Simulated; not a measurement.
Reactions of ClH$_{7}$N$_{2}$Si$_{2}$, SMILES `N[SiH2]N[SiH2]Cl`.

Isolated molecules relaxed with PBE0-D4/def2-TZVP; ΔE leaves out vibrations. CBS: MP2 limit from def2 TZ/QZ plus the TZ coupled-cluster correction, frozen cores. This one scheme is used for every species. No spin–orbit coupling; open shells (•) take unrestricted orbitals. For Ga outer-core shells are correlated without core-valence functions, which leaves a few kJ/mol of doubt a bond. Scalar relativity is left out up to krypton. Each species was taken in one conformer, which may not be the lowest. Close contacts that the SMILES don't draw, and that count in the energies: Ga···S 2.70 Å in `N[SiH](S)[GaH2]`.

Q: Order these by ΔE at CCSD(T)/CBS, lowest first. (Estimate.)
A. `N[SiH2]N[SiH2]Cl` + `NBF` → `NB(F)[SiH2]Cl` + `N[SiH2]N`
B. `N[SiH2]N[SiH2]Cl` + `N=C=O` → `O=C=N[SiH2]Cl` + `N[SiH2]N`
C. `N[SiH2]N[SiH2]Cl` → `N[Si](N)([SiH3])Cl`
D. `N[SiH2]N[SiH2]Cl` → `[NH][SiH2]Cl`• + `N[SiH2]`•
E. `N[SiH2]N[SiH2]Cl` → `N[SiH](Cl)N[SiH3]`
F. `N[SiH2]N[SiH2]Cl` + CH₄ → `C[SiH2]N[SiH2]Cl` + NH₃
G. `N[SiH2]N[SiH2]Cl` + H–F → `F[SiH2]N[SiH2]Cl` + NH₃
H. `N[SiH2]N[SiH2]Cl` + `S[SiH2][GaH2]` → `[SiH3]N[SiH2]Cl` + `N[SiH](S)[GaH2]`

A: G (-85.8 kJ/mol), B (-19.4 kJ/mol), E (-5.8 kJ/mol), H (+8.2 kJ/mol), C (+54.3 kJ/mol), F (+64.5 kJ/mol), A (+92.5 kJ/mol), D (+510.8 kJ/mol).

Largest T1 diagnostic: 0.018, for `N=C=O`.

Wall-clock times of runs on species here: PBE0-D4/def2-TZVP vibrational analysis (15 runs), 1.2 s to 4.1 min each. They ran on 2 to 4 threads of various AMD EPYC and Arm Neoverse processors (where recorded), plus one NVIDIA H100 GPU for one of the runs. Some shared hosts and GPUs; development build.
